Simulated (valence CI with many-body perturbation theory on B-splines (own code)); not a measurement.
**Ds LXI: E2, M1 decay**

Level of theory: valence CI with perturbative core correlation (CI+MBPT): four valence electrons over a frozen Dirac-Fock core [Kr] 4d10, a basis of 7 s, 7 p, 7 d, 7 f, 4 g, 2 h functions for each j, with the one-electron correlation potential Σ1, the two-electron term Σ2, the three-electron term Σ3, Breit, model QED; selected CI, second order for the rest, scaled by the run's own slope (own B-spline code, finite nucleus).

No measured spectrum was set against this ion. As an estimate, large intervals hold to a few tenths of a per cent, small ones and those within an open d or f shell to about a per cent. The list stops below the first excitations out of the core. The start configuration was taken from a lighter ion of the sequence.

Lines 1 to 50 of 120 in falling wavelength, among levels below 2642000 cm⁻¹, chosen from the decays that carry over 1 % of a level's rate. Wavelengths and rates use the calculated energies. Electric multipoles are in the length gauge, E1 and E2 with the static RPA response of the core. S is in atomic units (e²a₀⁴ for E2 and M2, e²a₀⁶ for E3), for M1 in squared Bohr magnetons. Weak lines are less certain than strong ones. Lines between different terms over intervals too small for the method are left out, as are lines whose strength nearly cancels.

Levels are named by their leading jj configuration (3d3/2^4 stands for four electrons in 3d with j = 3/2), which in mixed levels can hold well under half, so a name can repeat and another be missing. Letters in brackets count levels of one name in rising energy.

| λ vac (nm) | Upper | Lower | Type | A (s⁻¹) | S (a.u.) |
| --- | --- | --- | --- | --- | --- |
| 2305 | (4f5/2^3 4f7/2) J=8 | (4f5/2^3 4f7/2) J=7 | M1 | 5.58e-01 | 4.31e+00 |
| 1549 | (4f5/2^3 4f7/2) J=7 | (4f5/2^3 4f7/2) J=6 [a] | M1 | 3.26e+00 | 6.73e+00 |
| 292.8 | (4f5/2^3 4f7/2) J=3 [c] | (4f5/2^3 4f7/2) J=4 [c] | M1 | 3.88e+02 | 2.53e+00 |
| 186.6 | (4f5/2^3 4f7/2) J=6 [a] | (4f5/2^3 4f7/2) J=5 [a] | M1 | 2.48e+03 | 7.77e+00 |
| 173.8 | (4f5/2^4) J=2 | (4f5/2^4) J=4 | E2 | 4.27e-02 | 3.03e-03 |
| 151.7 | (4f5/2^3 4f7/2) J=2 [c] | (4f5/2^3 4f7/2) J=1 [b] | M1 | 3.57e+03 | 2.31e+00 |
| 138.9 | (4f5/2^3 4f7/2) J=4 [b] | (4f5/2^3 4f7/2) J=3 [b] | M1 | 2.20e+03 | 1.97e+00 |
| 124.1 | (4f5/2^3 4f7/2) J=5 [b] | (4f5/2^3 4f7/2) J=4 [a] | M1 | 2.43e+03 | 1.90e+00 |
| 108.3 | (4f5/2^3 4f7/2) J=5 [c] | (4f5/2^3 4f7/2) J=4 [b] | M1 | 2.93e+03 | 1.52e+00 |
| 108.1 | (4f5/2^3 4f7/2) J=3 [c] | (4f5/2^3 4f7/2) J=4 [b] | M1 | 1.16e+03 | 3.81e-01 |
| 107.6 | (4f5/2^3 4f7/2) J=6 [b] | (4f5/2^3 4f7/2) J=5 [b] | M1 | 9.82e+02 | 5.89e-01 |
| 107.1 | (4f5/2^3 4f7/2) J=4 [c] | (4f5/2^3 4f7/2) J=5 [b] | M1 | 2.33e+03 | 9.56e-01 |
| 88.88 | (4f5/2^3 4f7/2) J=5 [b] | (4f5/2^3 4f7/2) J=5 [a] | M1 | 2.13e+03 | 6.09e-01 |
| 78.50 | (4f5/2^3 4f7/2) J=5 [c] | (4f5/2^3 4f7/2) J=5 [b] | M1 | 1.54e+03 | 3.04e-01 |
| 77.25 | (4f5/2^4) J=0 | (4f5/2^4) J=2 | E2 | 1.06e+01 | 2.61e-03 |
| 76.74 | (4f5/2^3 4f7/2) J=4 [c] | (4f5/2^3 4f7/2) J=3 [b] | M1 | 1.86e+04 | 2.80e+00 |
| 68.76 | (4f5/2^3 4f7/2) J=6 [b] | (4f5/2^3 4f7/2) J=7 | M1 | 2.07e+03 | 3.25e-01 |
| 67.76 | (4f5/2^3 4f7/2) J=4 [b] | (4f5/2^3 4f7/2) J=5 [a] | M1 | 9.58e+02 | 9.94e-02 |
| 67.06 | (4f5/2^3 4f7/2) J=3 [c] | (4f5/2^3 4f7/2) J=2 [b] | M1 | 1.54e+03 | 1.21e-01 |
| 66.26 | (4f5/2^3 4f7/2) J=2 [c] | (4f5/2^3 4f7/2) J=2 [b] | M1 | 3.60e+03 | 1.94e-01 |
| 65.84 | (4f5/2^3 4f7/2) J=6 [b] | (4f5/2^3 4f7/2) J=6 [a] | M1 | 8.11e+02 | 1.11e-01 |
| 60.80 | (4f5/2^3 4f7/2) J=3 [c] | (4f5/2^3 4f7/2) J=3 [b] | M1 | 4.34e+03 | 2.53e-01 |
| 57.92 | (4f5/2^3 4f7/2) J=3 [c] | (4f5/2^3 4f7/2) J=2 [a] | M1 | 4.71e+03 | 2.37e-01 |
| 57.49 | (4f5/2^3 4f7/2) J=4 [c] | (4f5/2^3 4f7/2) J=4 [a] | M1 | 6.38e+03 | 4.04e-01 |
| 57.32 | (4f5/2^3 4f7/2) J=2 [c] | (4f5/2^3 4f7/2) J=2 [a] | M1 | 2.24e+03 | 7.82e-02 |
| 56.52 | (4f5/2^3 4f7/2) J=3 [c] | (4f5/2^3 4f7/2) J=3 [a] | M1 | 7.84e+02 | 3.67e-02 |
| 55.95 | (4f5/2^3 4f7/2) J=2 [c] | (4f5/2^3 4f7/2) J=3 [a] | M1 | 1.97e+03 | 6.39e-02 |
| 53.85 | (4f5/2^2 4f7/2^2) J=3 [b] | (4f5/2^3 4f7/2) J=3 [c] | M1 | 1.35e+04 | 5.49e-01 |
| 53.68 | (4f5/2^3 4f7/2) J=5 [c] | (4f5/2^3 4f7/2) J=6 [a] | M1 | 1.36e+03 | 8.56e-02 |
| 48.66 | (4f5/2^3 4f7/2) J=6 [b] | (4f5/2^3 4f7/2) J=5 [a] | M1 | 4.20e+02 | 2.34e-02 |
| 48.09 | (4f5/2^3 4f7/2) J=5 [c] | (4f5/2^3 4f7/2) J=4 [a] | M1 | 3.13e+03 | 1.42e-01 |
| 48.05 | (4f5/2^3 4f7/2) J=3 [c] | (4f5/2^3 4f7/2) J=4 [a] | M1 | 6.80e+02 | 1.96e-02 |
| 47.73 | (4f5/2^2 4f7/2^2) J=5 [b] | (4f5/2^3 4f7/2) J=6 [b] | M1 | 9.75e+03 | 4.32e-01 |
| 47.02 | (4f5/2^2 4f7/2^2) J=4 [c] | (4f5/2^3 4f7/2) J=4 [c] | M1 | 4.65e+04 | 1.61e+00 |
| 45.49 | (4f5/2^2 4f7/2^2) J=3 [b] | (4f5/2^3 4f7/2) J=4 [c] | M1 | 2.31e+04 | 5.65e-01 |
| 45.32 | (4f5/2^2 4f7/2^2) J=7 [b] | (4f5/2^3 4f7/2) J=6 [b] | M1 | 3.41e+03 | 1.76e-01 |
| 42.20 | (4f5/2^2 4f7/2^2) J=0 [a] | (4f5/2^3 4f7/2) J=1 [b] | M1 | 4.39e+04 | 1.22e-01 |
| 41.68 | (4f5/2^3 4f7/2) J=5 [c] | (4f5/2^3 4f7/2) J=5 [a] | M1 | 3.03e+03 | 8.94e-02 |
| 39.58 | (4f5/2^2 4f7/2^2) J=5 [a] | (4f5/2^3 4f7/2) J=5 [b] | M1 | 1.22e+05 | 3.09e+00 |
| 39.06 | (4f5/2^2 4f7/2^2) J=4 [b] | (4f5/2^3 4f7/2) J=4 [b] | M1 | 4.92e+04 | 9.79e-01 |
| 38.54 | (4f5/2^2 4f7/2^2) J=6 [a] | (4f5/2^3 4f7/2) J=6 [a] | M1 | 1.15e+05 | 3.17e+00 |
| 36.90 | (4f5/2^2 4f7/2^2) J=4 [c] | (4f5/2^3 4f7/2) J=4 [b] | M1 | 1.74e+04 | 2.91e-01 |
| 36.82 | (4f5/2^3 4f7/2) J=1 [b] | (4f5/2^4) J=0 | M1 | 4.84e+05 | 2.68e+00 |
| 36.68 | (4f5/2^3 4f7/2) J=1 [a] | (4f5/2^4) J=2 | M1 | 3.69e+05 | 2.03e+00 |
| 35.95 | (4f5/2^2 4f7/2^2) J=3 [b] | (4f5/2^3 4f7/2) J=4 [b] | M1 | 8.08e+04 | 9.74e-01 |
| 35.38 | (4f5/2^3 4f7/2) J=5 [a] | (4f5/2^4) J=4 | M1 | 7.53e+05 | 1.36e+01 |
| 35.37 | (4f5/2^2 4f7/2^2) J=2 [a] | (4f5/2^3 4f7/2) J=2 [b] | M1 | 1.23e+04 | 1.01e-01 |
| 35.21 | (4f5/2^2 4f7/2^2) J=7 [a] | (4f5/2^3 4f7/2) J=7 | M1 | 2.79e+05 | 6.77e+00 |
| 34.85 | (4f5/2^2 4f7/2^2) J=3 [a] | (4f5/2^3 4f7/2) J=2 [b] | M1 | 5.41e+04 | 5.94e-01 |
| 34.70 | (4f5/2^3 4f7/2) J=3 [a] | (4f5/2^4) J=2 | M1 | 1.82e+04 | 1.97e-01 |

Cost: the calculation behind this needed 2.1 min of wall time on one thread of Intel Xeon at 2.3 GHz. The host was shared with other jobs, which can slow a run.
